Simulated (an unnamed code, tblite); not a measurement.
Removing an electron: Ru(C5H4Me)(CO)2(CHO) (C₉H₈O₃Ru). Total charge 0; singlet. Geometry: PBE-D4/def2-SVP. The unnamed code, gas phase; energy differences of separate SCF runs; the oxidised species was run as a doublet alone.

Cartesian coordinates in Å:
```
Ru 0.363 0.347 0.733
C -0.724 -0.176 -1.272
C -2.172 0.063 -1.580
C 0.369 0.686 -1.588
C 1.592 0.034 -1.177
C 1.255 -1.252 -0.649
C -0.171 -1.375 -0.669
H -2.832 -0.394 -0.818
H -2.432 -0.390 -2.560
H -2.403 1.144 -1.637
H 0.290 1.678 -2.050
H 2.606 0.436 -1.295
H 1.954 -1.992 -0.242
H -0.745 -2.245 -0.328
C -1.166 0.693 1.741
O -2.153 0.909 2.322
C 1.201 1.879 1.371
O 1.729 2.857 1.727
C 1.023 -0.753 2.351
O 0.946 -1.963 2.397
H 1.471 -0.186 3.223
```

In the def2 sets Ru takes a core potential; there is no spin–orbit coupling. The xTB rows come from tblite.

(1) Estimate orbital energies and vertical ionisation energies at: GFN1-xTB; GFN2-xTB; PBE-D4/def2-TZVP; r2SCAN-D4/def2-TZVP; PBE0-D4/def2-TZVP.

## Answers

(1) 
| level | −HOMO (eV) | vertical IE (eV) | −LUMO (eV) | HOMO–LUMO gap (eV) |
| --- | --- | --- | --- | --- |
| GFN1-xTB | 11.34 | 13.80 | 8.64 | 2.70 |
| GFN2-xTB | 10.23 | 12.70 | 7.68 | 2.55 |
| PBE-D4/def2-TZVP | 5.02 | 7.56 | 2.16 | 2.87 |
| r2SCAN-D4/def2-TZVP | 5.22 | 7.61 | 2.01 | 3.21 |
| PBE0-D4/def2-TZVP | 6.11 | 7.74 | 1.20 | 4.91 |

  Raw xTB energy differences between charge states are shifted by several eV; the methods need an empirical correction for them.

Wall-clock times with 21 atoms in the input: PBE-D4/def2-TZVP single point in the unnamed code (2 runs), 13 to 25 s each on 4 threads; r2SCAN-D4/def2-TZVP single point in the unnamed code (2 runs), 26 to 51 s each on 4 threads; PBE0-D4/def2-TZVP single point in the unnamed code (2 runs), 26 to 58 s each on 4 threads. They ran on Arm Neoverse V1. Each time covers all that its run computed. The hosts were shared, and the unnamed code was a development build.
